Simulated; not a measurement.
Born–Oppenheimer molecular dynamics of ClH5OSi2 (9 atoms, charge 0, multiplicity 1). It starts from a relaxed structure.

Method: RHF/def2-SVP.

* ensemble: NVT, Langevin thermostat
* time step: 0.25 fs
* steps asked: 100
* set temperature: 1500 K
* friction: 0.5 /fs
* seed: 776913

First frame:

```xyz
9
Properties=species:S:1:pos:R:3
Si -0.074 0.023 -0.214
O -0.923 -0.137 1.160
Si -1.390 -0.437 2.711
H -2.443 -1.473 2.704
H -0.235 -0.911 3.501
H -1.923 0.804 3.306
Cl 1.947 -0.172 0.194
H -0.288 1.358 -0.787
H -0.440 -1.037 -1.163
```

(1) What does the run give?

(2) What happens to the structure?

(3) How do temperature and energy run in time?

Answers

(1) All steps were run.

```
steps done                                               : 100
time covered                                             : 25 fs
mean temperature over the second half                    : 1444 K
spread of the potential energy over the second half      : 12.8 meV per atom
mean potential energy of the second half above the start : 70.9 meV per atom
```

A run of 0.025 ps of so small a system gives no equilibrium averages. The friction is so strong that the motion is overdamped, so the time scale means little.

(2) The same pairs are bonded in the first frame and the last. Pairs count as bonded within 1.25 times the sum of covalent radii (0.12 Å more for H–H). This is one draw of velocities; another would differ in detail.

(3) 
| time (fs) | T (K) | potential energy less start (eV) |
| --- | --- | --- |
| 0 | 1333 | 0.000 |
| 1.25 | 1128 | 0.057 |
| 2.5 | 1393 | 0.136 |
| 3.75 | 1706 | 0.302 |
| 5 | 1337 | 0.462 |
| 6.25 | 1051 | 0.531 |
| 7.5 | 1286 | 0.514 |
| 8.75 | 1403 | 0.465 |
| 10 | 932 | 0.488 |
| 11.25 | 1226 | 0.432 |
| 12.5 | 1227 | 0.517 |
| 13.75 | 1151 | 0.603 |
| 15 | 1198 | 0.695 |
| 16.25 | 1938 | 0.673 |
| 17.5 | 1976 | 0.560 |
| 18.75 | 1421 | 0.484 |
| 20 | 1236 | 0.465 |
| 21.25 | 1876 | 0.700 |
| 22.5 | 1298 | 0.838 |
| 23.75 | 1428 | 0.728 |
| 25 | 1540 | 0.753 |

The run took 2.3 min on 1 thread of Arm Neoverse V2, on a shared host, peak memory 0.17 GiB.
